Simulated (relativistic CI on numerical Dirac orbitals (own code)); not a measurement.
## Ra LXXXVI: computed level list

Method of calculation: Dirac-Coulomb-Breit CI, separate exchange-only KLI orbitals for each configuration, a model potential for QED, unscaled Slater integrals (own radial code, finite nucleus).

Configuration list (outside the closed core 1s2): 2s, 2p, 3s, 3p, 3d, 4s, 4p, 4d, 4f, 5s, 5p, 5d, 5f, 5g. Levels of other configurations are missing.

The lowest level is 2s 2S_1/2, with 100 % of that term; Hund's rules for 2s give 2S with J = 1/2, in agreement.

| No. | Configuration | Term | J | E (eV) | % | Lifetime (s) |
| --- | --- | --- | --- | --- | --- | --- |
| 1 | 2s | 2S | 1/2 | 0.0 | 100 |  |
| 2 | 2p | 2P° | 1/2 | 263.3 | 100 | 6.36e-11 |
| 3 | 2p | 2P° | 3/2 | 3634.8 | 100 | 1.93e-14 |
| 4 | 3s | 2S | 1/2 | 16820.6 | 100 | 1.30e-15 |
| 5 | 3p | 2P° | 1/2 | 16889.5 | 100 | 5.89e-16 |
| 6 | 3p | 2P° | 3/2 | 17897.1 | 100 | 1.03e-15 |
| 7 | 3d | 2D | 3/2 | 17908.6 | 100 | 2.44e-16 |
| 8 | 3d | 2D | 5/2 | 18171.6 | 100 | 2.84e-16 |
| 9 | 4s | 2S | 1/2 | 22530.8 | 100 | 1.98e-15 |
| 10 | 4p | 2P° | 1/2 | 22558.2 | 100 | 1.03e-15 |
| 11 | 4p | 2P° | 3/2 | 22978.9 | 100 | 1.64e-15 |
| 12 | 4d | 2D | 3/2 | 22983.9 | 100 | 5.56e-16 |
| 13 | 4f | 2F° | 5/2 | 23095.8 | 100 | 1.23e-15 |
| 14 | 4d | 2D | 5/2 | 23095.8 | 100 | 6.55e-16 |
| 15 | 4f | 2F° | 7/2 | 23149.2 | 100 | 1.29e-15 |
| 16 | 5s | 2S | 1/2 | 25106.3 | 100 | 3.21e-15 |
| 17 | 5p | 2P° | 1/2 | 25119.8 | 100 | 1.77e-15 |
| 18 | 5p | 2P° | 3/2 | 25332.9 | 100 | 2.71e-15 |
| 19 | 5d | 2D | 3/2 | 25335.5 | 100 | 1.06e-15 |
| 20 | 5d | 2D | 5/2 | 25392.9 | 100 | 1.26e-15 |
| 21 | 5f | 2F° | 5/2 | 25392.9 | 100 | 2.34e-15 |
| 22 | 5g | 2G | 7/2 | 25420.3 | 100 | 4.12e-15 |
| 23 | 5f | 2F° | 7/2 | 25420.3 | 100 | 2.46e-15 |
| 24 | 5g | 2G | 9/2 | 25436.5 | 100 | 4.21e-15 |

Energies count from the lowest computed level; ° marks odd parity; lifetimes are radiative, by E1, M1, E2, M2 decay to levels of this space only.

The mean weight of the leading LS term, summed over parents, in these 24 levels is 100 %, and that of the leading jj configuration (from the same eigenvectors) 100 %.

At this charge energies of transitions that change n are usually good to better than 1 %, and those within a shell (Δn = 0) to a few per cent.

Timing: the calculation behind this took 0.71 s of wall time on one thread (processor not recorded).
